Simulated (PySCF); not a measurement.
Al(CF3)(F)(OH) (CHAlF4O), SMILES F[C](F)(F)[Al]([OH])[F]. Heavy atoms are numbered as in [Al:1]([C:2]([F:3])([F:4])[F:5])([F:6])[OH:7]. Hydrogens are named by the atom that carries them.

Coordinates come from a PBE0-D3(BJ)/def2-SVP optimisation. One conformer was computed; it need not be the lowest.

The numbers are results of ωB97X/def2-TZVP run with PySCF, not measurements.

ESP charges are fitted to the potential on shells at 1.4 to 2.0 van der Waals radii. Atomic charges (e), one atom of each kind:

| atom | Mulliken | IAO | Löwdin | meta-Löwdin | ESP fit |
|---|---|---|---|---|---|
| Al1 | 0.78 | 1.39 | 0.12 | 1.25 | 1.11 |
| C2 | 0.29 | 0.48 | -0.74 | 0.52 | 0.26 |
| F3 | -0.17 | -0.28 | 0.19 | -0.27 | -0.19 |
| F6 | -0.33 | -0.57 | -0.02 | -0.53 | -0.45 |
| O7 (OH) | -0.55 | -0.83 | -0.10 | -0.77 | -0.87 |
| H on O7 | 0.34 | 0.38 | 0.19 | 0.36 | 0.47 |
